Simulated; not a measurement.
A geometry relaxed with PBE0-D3(BJ)/def2-TZVP run with an electronic-structure code, charge 0, multiplicity 1:

```xyz
3

Cl    -1.6059    -0.4418     0.0000
Si    -0.0015     0.8780     0.0000
Cl     1.6074    -0.4362     0.0000
```

### Question
Write the SMILES and the bond lengths and angles.

### Answer
`Cl[Si]Cl`
Bonds (Å): Cl1–Si2 2.077, Si2–Cl3 2.077. Angles (°): Cl1–Si2–Cl3 101.3.
